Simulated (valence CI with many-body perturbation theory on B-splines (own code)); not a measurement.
## E1 line list for Cm XCI

Level of theory: valence CI with perturbative core correlation (CI+MBPT): four valence electrons over a frozen Dirac-Fock core [He], a basis of 11 s, 11 p, 9 d, 7 f, 5 g, 2 h, 1 i functions for each j, with the one-electron correlation potential Σ1 (screened to all orders), the two-electron term Σ2, the three-electron term Σ3, Breit, model QED; selected single and double excitations, second order for the rest (own B-spline code, finite nucleus).

The last digits are not significant, and no measured levels were compared; by estimate large intervals hold to a few tenths of a per cent, small ones and those within an open d or f shell to about a per cent. Among the levels kept, up to 270 cm⁻¹ of a level comes from second order outside the variational space, and about a tenth of that is noise between levels of different J, which matters for small intervals.

Lines 101 to 150 of 180 in falling wavelength, among levels below 26807 eV, chosen from the strongest by gf and those to the six lowest levels. Wavelengths and rates use the calculated energies. Electric multipoles are in the length gauge, E1 and E2 with the static RPA response of the core. Weak lines are less certain than strong ones. Lines between different terms over intervals too small for the method are left out, as are lines whose strength nearly cancels. The highest levels of a list are the least certain.

Levels are named by their leading jj configuration (3d3/2^4 stands for four electrons in 3d with j = 3/2), which in mixed levels can hold well under half, so a name can repeat and another be missing. Letters in brackets count levels of one name in rising energy.

```tsv
λ vac (nm)	Upper	Lower	A (s⁻¹)	S (a.u.)
0.08339	(2s 2p1/2 2p3/2 3s) J=2 [b]	(2s 2p1/2 2p3/2^2) J=3	6.49e+14	9.28e-04
0.08335	(2s 2p1/2 2p3/2 3s) J=1 [a]	(2s 2p1/2 2p3/2^2) J=2 [a]	7.08e+14	6.07e-04
0.08331	(2s^2 2p3/2 3s) J=2	(2s^2 2p3/2^2) J=2	4.73e+14	6.75e-04
0.08324	(2s^2 2p3/2 3s) J=1	(2s^2 2p3/2^2) J=2	7.84e+14	6.70e-04
0.07552	(2s 2p1/2^2 3d3/2) J=1	(2s 2p1/2^2 2p3/2) J=1	6.03e+14	3.84e-04
0.07549	(2s 2p1/2^2 3d3/2) J=2	(2s 2p1/2^2 2p3/2) J=1	4.83e+13	5.13e-05
0.07493	(2s 2p1/2^2 3d3/2) J=1	(2s 2p1/2^2 2p3/2) J=2	1.29e+14	8.01e-05
0.07491	(2s 2p1/2^2 3d3/2) J=2	(2s 2p1/2^2 2p3/2) J=2	7.38e+14	7.66e-04
0.07489	(2s^2 2p1/2 3d3/2) J=2	(2s^2 2p1/2 2p3/2) J=2	6.95e+14	7.20e-04
0.07482	(2s^2 2p1/2 3d3/2) J=2	(2s^2 2p1/2 2p3/2) J=1	7.78e+13	8.04e-05
0.07476	(2s^2 2p1/2 3d3/2) J=1	(2s^2 2p1/2 2p3/2) J=2	1.24e+14	7.69e-05
0.07469	(2s^2 2p1/2 3d3/2) J=1	(2s^2 2p1/2 2p3/2) J=1	6.50e+14	4.01e-04
0.07466	(2s^2 2p1/2 4s) J=1	(2s^2 2p3/2^2) J=2	1.17e+13	7.23e-06
0.07464	(2s^2 2p3/2 3d3/2) J=2	(2s^2 2p3/2^2) J=2	5.22e+14	5.36e-04
0.07459	(2s^2 2p3/2 3d3/2) J=3	(2s^2 2p3/2^2) J=2	1.94e+14	2.78e-04
0.07456	(2s^2 2p3/2 3d3/2) J=1	(2s^2 2p3/2^2) J=2	8.19e+14	5.03e-04
0.07385	(2s 2p1/2^2 3d5/2) J=2	(2s 2p1/2^2 2p3/2) J=1	4.02e+15	3.99e-03
0.07376	(2s 2p1/2 2p3/2 3p3/2) J=3	(2s^2 2p3/2^2) J=2	3.75e+12	5.20e-06
0.07360	(2s 2p1/2 2p3/2 3p3/2) J=2	(2s^2 2p3/2^2) J=2	1.46e+13	1.44e-05
0.07338	(2s 2p1/2^2 3d5/2) J=3	(2s 2p1/2^2 2p3/2) J=2	4.50e+15	6.14e-03
0.07336	(2s 2p1/2^2 3p3/2) J=2	(2s^2 2p1/2 2p3/2) J=2	2.32e+14	2.26e-04
0.07330	(2s 2p1/2^2 3p3/2) J=2	(2s^2 2p1/2 2p3/2) J=1	2.04e+15	1.98e-03
0.07329	(2s 2p1/2^2 3d5/2) J=2	(2s 2p1/2^2 2p3/2) J=2	4.02e+14	3.91e-04
0.07329	(2s^2 2p1/2 3d5/2) J=3	(2s^2 2p1/2 2p3/2) J=2	4.50e+15	6.12e-03
0.07323	(2s^2 2p1/2 3d5/2) J=2	(2s^2 2p1/2 2p3/2) J=2	2.33e+14	2.25e-04
0.07316	(2s^2 2p1/2 3d5/2) J=2	(2s^2 2p1/2 2p3/2) J=1	2.08e+15	2.01e-03
0.06374	(2s^2 2p3/2 3p1/2) J=2	(2s 2p1/2^2 2p3/2) J=1	4.76e+12	3.04e-06
0.06298	(2s 2p1/2 2p3/2 3s) J=2 [b]	(2s 2p1/2^2 2p3/2) J=1	2.04e+13	1.26e-05
0.06283	(2s 2p1/2 2p3/2 3s) J=2 [a]	(2s 2p1/2^2 2p3/2) J=2	9.73e+13	5.96e-05
0.06271	(2s 2p1/2 2p3/2 3s) J=1 [b]	(2s 2p1/2^2 2p3/2) J=1	1.44e+14	5.24e-05
0.06270	(2s 2p1/2 2p3/2 3s) J=0	(2s 2p1/2^2 2p3/2) J=1	1.73e+14	2.11e-05
0.06270	(2s 2p1/2 2p3/2 3s) J=3	(2s 2p1/2^2 2p3/2) J=2	1.79e+14	1.52e-04
0.06269	(2s 2p1/2 2p3/2 3s) J=1 [a]	(2s 2p1/2^2 2p3/2) J=2	1.47e+14	5.36e-05
0.06266	(2s 2p1/2 2p3/2 3s) J=2 [c]	(2s 2p1/2^2 2p3/2) J=1	1.36e+14	8.28e-05
0.06266	(2s 2p1/2 2p3/2 3s) J=1 [c]	(2s 2p1/2^2 2p3/2) J=1	3.60e+13	1.31e-05
0.06264	(2s^2 2p1/2 3s) J=1	(2s^2 2p1/2^2) J=0	1.58e+14	5.74e-05
0.06257	(2s 2p1/2 2p3/2 3s) J=2 [b]	(2s 2p1/2^2 2p3/2) J=2	7.55e+13	4.57e-05
0.06238	(2s^2 2p3/2 3s) J=2	(2s^2 2p1/2 2p3/2) J=2	1.07e+14	6.41e-05
0.06234	(2s^2 2p3/2 3s) J=1	(2s^2 2p1/2 2p3/2) J=2	1.73e+14	6.22e-05
0.06233	(2s^2 2p3/2 3s) J=2	(2s^2 2p1/2 2p3/2) J=1	9.92e+13	5.93e-05
0.06229	(2s^2 2p3/2 3s) J=1	(2s^2 2p1/2 2p3/2) J=1	4.00e+13	1.43e-05
0.06097	(2s 2p1/2 2p3/2 3p1/2) J=1 [a]	(2s^2 2p1/2 2p3/2) J=2	1.65e+14	5.54e-05
0.06094	(2s 2p1/2 2p3/2 3p1/2) J=2 [a]	(2s^2 2p1/2 2p3/2) J=2	3.20e+12	1.79e-06
0.06092	(2s 2p1/2 2p3/2 3p1/2) J=1 [a]	(2s^2 2p1/2 2p3/2) J=1	4.67e+14	1.56e-04
0.06089	(2s 2p1/2 2p3/2 3p1/2) J=2 [a]	(2s^2 2p1/2 2p3/2) J=1	1.14e+15	6.34e-04
0.06087	(2p1/2^2 2p3/2 3p1/2) J=2	(2s 2p1/2^2 2p3/2) J=1	1.28e+15	7.14e-04
0.06087	(2p1/2^2 2p3/2 3p1/2) J=1	(2s 2p1/2^2 2p3/2) J=1	4.35e+14	1.45e-04
0.06085	(2s 2p1/2 2p3/2 3p1/2) J=3	(2s^2 2p1/2 2p3/2) J=2	1.66e+15	1.29e-03
0.06082	(2s 2p1/2^2 3p1/2) J=1	(2s^2 2p1/2^2) J=0	1.72e+15	5.72e-04
0.06064	(2s 2p1/2 2p3/2 3p1/2) J=2 [b]	(2s^2 2p1/2 2p3/2) J=2	1.03e+15	5.64e-04
```

Timing: the run behind this needed 2.9 min (wall time) on one thread of AMD EPYC 7R43 (Zen 3). The host was shared with other jobs.
